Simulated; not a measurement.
Geometry optimisation, RKS B3LYP-D4/6-31G*.

The input (input.yaml):

```yaml
crystal:
  periodic: [false, false, false]
  atoms:
    - { symbol: C, position_ang: [-0.7679, 1.0407, -0.6051] }
    - { symbol: C, position_ang: [-0.3969, 0.0186, 0.3333] }
    - { symbol: Si, position_ang: [1.314, -0.0499, 0.8719] }
    - { symbol: Si, position_ang: [0.2602, -1.5746, -0.3175] }
    - { symbol: H, position_ang: [-0.126, 1.2168, -1.4775] }
    - { symbol: H, position_ang: [-1.8053, 0.8712, -1.0325] }
    - { symbol: H, position_ang: [-0.8759, 2.0501, -0.0945] }
    - { symbol: H, position_ang: [-1.0775, -0.0424, 1.1304] }
    - { symbol: H, position_ang: [1.4619, -0.1935, 2.4009] }
    - { symbol: H, position_ang: [2.2164, 0.9212, 0.1932] }
    - { symbol: H, position_ang: [0.3037, -1.5911, -1.7734] }
    - { symbol: H, position_ang: [-0.4298, -2.7224, 0.4046] }
basis:
  gaussian: { orbitals: "6-31G*" }
hamiltonian:
  xc: b3lyp
  dispersion: d4
relax:
  f_tol: 0.02
  max_steps: 40
scf:
  lower_state_search: "off"
output:
  orbitals: {}
```

Command:

```bash
$ dft run input.yaml --threads 1 --pin off --max-ram 2048MiB --backend cpu --events-out ev --progress --plain --runs-dir out
```

Task: Where does it end, and by what steps?

Result: It converged. After 4 steps the energy has fallen by 0.615 eV; C1 moved furthest, 0.17 Å.

```csv
step,energy less start (eV),largest force component (eV/Å),accepted
0,0.0000,3.441,yes
1,-0.5090,1.368,yes
2,-0.5995,0.513,yes
3,-0.6139,0.049,yes
4,-0.6148,0.019,yes
```

```xyz
12
Properties=species:S:1:pos:R:3
C -0.877 1.162 -0.645
C -0.465 0.077 0.352
Si 1.364 -0.069 0.921
Si 0.209 -1.608 -0.277
H -0.153 1.254 -1.464
H -1.851 0.940 -1.100
H -0.945 2.145 -0.163
H -1.176 -0.030 1.177
H 1.617 -0.222 2.376
H 2.319 0.859 0.265
H 0.380 -1.724 -1.746
H -0.346 -2.840 0.338
```

Time of the run: 18 s on 1 thread of Arm Neoverse V1 (shared host), peak memory 0.15 GiB.
